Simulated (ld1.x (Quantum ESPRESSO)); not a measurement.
# Debugging a pseudopotential input (Np (Z = 93), ld1.x (Quantum ESPRESSO) 7.5)

Command:

```bash
ld1.x < Np.in > Np.out
```

Input:

```
&input
   title='Np', zed=93., rel=2, dft='PZ', iswitch=3,
   config='[Rn] 5f3 6d2 7s2 7p0', rel_dist='average',
   nld=7, rlderiv=2.95, eminld=-6.0, emaxld=5.0, deld=0.02
 /
 &inputp
   pseudotype=2, tm=.false., lloc=0,
   nlcc=.false.,
   file_pseudopw='Np.UPF', file_wfcaegen='ae.wfc', file_wfcncgen='nc.wfc', file_beta='beta', file_chi='chi'
 /
4
6S  1  0   2.00   0.00  2.15  2.15  0.0
6P  2  1   6.00   0.00  2.45  2.45  0.0
5F  4  3   3.00   0.00  1.40  1.40  0.0
6D  3  2   2.00   0.00  2.70  2.70  0.0
 &test
   configts(1)='5f3 6s2 6p6 6d2 7s2 7p0'
 /
```

Output:

```
Program LD1 v.7.5

 %%%%%%%%%%%%%%%%%%%%%%%%%%%%%%%%%%%%%%%%%%%%%%%%%%%%%%%%%%%%%%%%%%%%%%%%%%%%%%
     Error in routine ld1_setup (7):
     mismatch between lloc and l of spin-orbit split wfc chosen for local potential
 %%%%%%%%%%%%%%%%%%%%%%%%%%%%%%%%%%%%%%%%%%%%%%%%%%%%%%%%%%%%%%%%%%%%%%%%%%%%%%

     stopping ...
```

Problem. This input was made by a single change from one that runs to its end. What was changed?

Solution. The change: lloc set to 0 without reordering the list of waves. The program refuses the input: "ld1_setup: mismatch between lloc and l of spin-orbit split wfc chosen for local potential".
